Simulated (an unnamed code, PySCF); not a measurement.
This unnamed-code input computes a CCSD(T)/cc-pVDZ energy:

Unnamed-code input:
```yaml
crystal:
  periodic: [false, false, false]
  atoms:
    - {symbol: C, position_ang: [-1.82422356, -0.00727496, -0.06648002]}
    - {symbol: C, position_ang: [-0.54561495, 0.31879722, -0.02996540]}
    - {symbol: C, position_ang: [0.69460172, -0.03732280, 0.02657261]}
    - {symbol: O, position_ang: [1.85279792, -0.16939667, 0.07307410]}
    - {symbol: H, position_ang: [-2.60217544, 0.74973474, -0.11870559]}
    - {symbol: H, position_ang: [-2.16878719, -1.03975820, -0.04665032]}
basis:
  gaussian:
    orbitals: cc-pVDZ
magnetization: {spin_polarized: false}
correlation: {method: ccsd_t, electrons: outside_noble_gas}
```

Problem. Write an input for the same energy in PySCF and say what it gives.

Solution. 
```python
from pyscf import gto, scf, mp, cc as ccmod

mol = gto.M(
    atom='''
    C    -1.82422356   -0.00727496   -0.06648002
    C    -0.54561495    0.31879722   -0.02996540
    C     0.69460172   -0.03732280    0.02657261
    O     1.85279792   -0.16939667    0.07307410
    H    -2.60217544    0.74973474   -0.11870559
    H    -2.16878719   -1.03975820   -0.04665032
    ''',
    basis='cc-pvdz',
    charge=0,
    spin=0,
    verbose=4,
)

mf = scf.RHF(mol)
mf.conv_tol = 1e-10
mf.max_cycle = 100
mf.kernel()
mp2 = mp.MP2(mf, frozen=4).run()
cc = ccmod.CCSD(mf, frozen=4)
cc.max_cycle = 100
cc.kernel()
et = cc.ccsd_t()
print(f'E(CCSD(T)) = {cc.e_tot + et:.9f}')
```
It gives -190.15760 Eh, and the unnamed code -190.15760 Eh, a difference of 0.00 mEh.
